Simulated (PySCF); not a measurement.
Match the calculated data to a structure.

All candidates are C6H8S.

| technique | computed result |
| --- | --- |
| 1H NMR | chemical shifts (computed TMS as zero) by class: 6.66 (1 H), 5.88 (1 H), 5.86 (1 H), 5.64 (1 H), 5.57 (1 H), 3.30 (3 H) ppm [GIAO PBE0/pcSseg-1] |
| Polarisability | 95.7 au [wB97X-D/def2-SVPD] |
| Dipole | 2.67 D [wB97X-D/def2-SVPD] |
| 13C NMR | chemical shifts (computed TMS as zero) by class: 265.6 (1 C), 160.5 (1 C), 146.1 (1 C), 131.9 (1 C), 119.9 (1 C), 44.3 (1 C) ppm [GIAO PBE0/pcSseg-1] |
| Triplet | lowest triplet excitation (Tamm–Dancoff): 1.78 eV [TDA wB97X-D/def2-SVPD] |
| NMR, other nuclei | isotropic shieldings of nuclei other than C and H, by class: -646 (1 S) ppm [GIAO PBE0/pcSseg-1] |
| UV, first state | lowest singlet excitation: 2.19 eV (566 nm, f = 0.000) [TDDFT wB97X-D/def2-SVPD] |
| Rotational structure | rotational constants A, B, C: 2.597, 2.133, 1.344 GHz [GFN2-xTB] |
| UV, strongest line | among the 8 lowest singlet transitions: S5 at 5.83 eV (213 nm, f = 0.329) [TDDFT wB97X-D/def2-SVPD] |

Gas-phase values; electronic properties from PySCF, density fitting. Levels stand in brackets. The structure is a single GFN2-xTB conformer in the gas phase; no vibrational or solvent corrections. NMR classes are plain means over equivalent atoms (diastereotopic ones count apart unless rotation or inversion swaps them), as if these changed places fast.

Task: Which candidate is it?
A. `C#C[C@@H](C)C(C)=S`
B. `C#C[C@@H]1CCSC1`
C. `CCc1cccs1`
D. `Cc1cscc1C`
E. `C=CC(=C)C(C)=S`

Result: E. It is `C=CC(=C)C(C)=S`. Numbering: `[CH2:1]=[CH:2][C:3](=[CH2:4])[C:5]([CH3:6])=[S:7]`. Its formula, C6H8S, gives 3 degrees of unsaturation: 0 rings and 3 π bonds in the structure found. 6 carbons fall into 6 classes; from least to most shielded: thiocarbonyl carbon [C5] (265.6 ppm), fully substituted alkene carbon [C3] (160.5 ppm), alkene CH carbon [C2] (146.1 ppm), terminal =CH2 carbon [C1] (131.9 ppm), terminal =CH2 carbon [C4] (119.9 ppm), methyl carbon [C6] (44.3 ppm). Hydrogen classes from least to most shielded: 1 H on an alkene CH carbon, C2 (6.66 ppm), 1 H on a terminal =CH2 carbon, C1 (5.88 ppm), 1 H on a terminal =CH2 carbon, C1 (5.86 ppm), 1 H on a terminal =CH2 carbon, C4 (5.64 ppm), 1 H on a terminal =CH2 carbon, C4 (5.57 ppm), 3 H on a methyl carbon, C6 (3.30 ppm). The other shieldings belong to: -646 ppm, thiocarbonyl sulfur [S7]. S1 is mainly HOMO→LUMO (weight 0.93); the largest Löwdin shares of the orbital it empties are 0.69 on the thiocarbonyl sulfur, 0.10 on the thiocarbonyl carbon, 0.05 on a terminal =CH2 carbon and 0.04 on the alkene CH carbon, of the orbital it fills 0.35 on the thiocarbonyl sulfur, 0.30 on the thiocarbonyl carbon, 0.13 on a terminal =CH2 carbon and 0.08 on the fully substituted alkene carbon. The optimised geometry has point group C1 and is an asymmetric top.

The others, at the same levels:
- `C#C[C@@H](C)C(C)=S` fails: its computed 13C shifts are 276.0 (1 C), 90.1 (1 C), 80.4 (1 C), 52.6 (1 C), 37.3 (1 C), 23.6 (1 C) ppm, 1H shifts are 4.26 (1 H), 3.21 (3 H), 1.88 (1 H), 1.53 (3 H) ppm and rotational constant A is 3.161 GHz (against 2.597 GHz).
- `C#C[C@@H]1CCSC1` fails: its computed 13C shifts are 88.7 (1 C), 76.6 (1 C), 42.5 (1 C), 41.6 (1 C), 36.5 (1 C), 36.2 (1 C) ppm, 1H shifts are 3.01 (1 H), 2.97 (1 H), 2.92 (1 H), 2.86 (1 H), 2.58 (1 H), 2.26 (1 H), 1.72 (1 H), 1.55 (1 H) ppm and rotational constant A is 5.426 GHz (against 2.597 GHz).
- `Cc1cscc1C` fails: its computed lowest singlet excitation is 5.84 eV (212 nm, f = 0.129) (against 2.19 eV), lowest triplet excitation (Tamm–Dancoff) is 3.95 eV (against 1.78 eV) and static isotropic polarisability is 86.3 au (against 95.7 au).
- `CCc1cccs1` fails: its computed 13C shifts are 159.3 (1 C), 132.4 (1 C), 130.6 (1 C), 127.8 (1 C), 29.1 (1 C), 23.4 (1 C) ppm, 1H shifts are 7.05 (1 H), 6.98 (1 H), 6.91 (1 H), 2.89 (2 H), 1.30 (3 H) ppm and rotational constant A is 4.429 GHz (against 2.597 GHz).

Each candidate is one conformer, not necessarily the lowest. The conformers computed, where there is a choice (atom-mapped SMILES and torsion angles):
- `[CH2:1]=[CH:2][C:3](=[CH2:4])[C:5]([CH3:6])=[S:7]`: C1–C2–C3–C4 159°, C2–C3–C5–C6 145°
- `[CH:1]#[C:2][C@@H:3]([CH3:4])[C:5]([CH3:6])=[S:7]`: C2–C3–C5–C6 -63°
- `[CH3:1][CH2:2][c:3]1[cH:4][cH:5][cH:6][s:7]1`: C1–C2–C3–C4 107°

The conformers of `C#C[C@@H]1CCSC1` aren't listed.

Timing: 9 timed runs behind this (inputs of 15 atoms) took 20 to 73 s of wall time each (median 29 s), on one thread of Arm Neoverse N1 or Arm Neoverse V1 (where recorded). Among them: PBE0/pcSseg-1 NMR shielding (4 runs), 20 to 29 s each; TDDFT PBE0/def2-SVPD, 29 s; TDDFT wB97X-D/def2-SVPD (2 runs), 38 to 73 s each. This isn't a like-for-like benchmark. Some hosts were shared, so the times are rough.
